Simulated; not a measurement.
Results at the PBE0-D4/def2-TZVP geometry: HOMO energy (B3LYP/def2-TZVPP) -5.98 eV; size of the dipole moment (PBE/def2-TZVPP) 3.23 D; size of the dipole moment (B3LYP/def2-TZVPP) 3.29 D.

Each molecule was computed in one conformer, which needn't be the lowest.

**Question.** Which molecule gave them?
A. `C[N](C)[In]([CH3])[Br]`
B. `[CH3][In]([F])[Cl]`
C. `CC[O][InH][CH3]`
D. `C[O][In]([CH3])[NH2]`

**Answer.** A. The others give `CC[O][InH][CH3]`: -6.93, 2.06, 2.20; `[CH3][In]([F])[Cl]`: -8.46, 4.00, 4.13; `C[O][In]([CH3])[NH2]`: -6.64, 2.18, 2.28.

B3LYP here is the variant with VWN-RPA as its local correlation; programs differ in this.

Wall-clock times of runs on species here: PBE0-D4/def2-TZVP vibrational analysis (3 runs), 81 s to 2.6 min each. They ran on 2 to 4 threads of AMD EPYC 7R13 (where recorded), plus one NVIDIA H100 GPU for 2 of the runs. Some shared hosts and GPUs; development build.
